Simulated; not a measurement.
Molecule: C₄H₅ (charge 0, doublet). 
Coordinates optimised at B3LYP-D3(BJ)/def2-TZVP:
```
C
C 1 1.2736
C 1 1.4629 2 162.35
H 3 1.0922 1 109.86 2 0.00
H 3 1.0926 4 108.41 1 -121.58
H 3 1.0926 4 108.41 5 -116.84
C 2 1.4831 1 71.39 3 180.00
H 7 1.0882 2 120.64 1 -101.57
H 7 1.0882 8 114.89 2 158.12
```
Charge 0, spin multiplicity 2.

Basis-set convergence of Hartree-Fock and CCSD(T) correlation energies (hartree) with the program. Correlated levels leave the core frozen; radicals and triplets are spin-unrestricted; no spin-orbit term is included. Non-relativistic.

```tsv
basis	functions	E(HF)	E(corr, CCSD(T))
cc-pVDZ	81	-154.23216	-0.57877
cc-pVTZ	190	?	?
```

Question: Some entries are withheld; supply them.

Answer: 
- cc-pVTZ, E(HF): -154.27323
- cc-pVTZ, E(corr, CCSD(T)): -0.69141
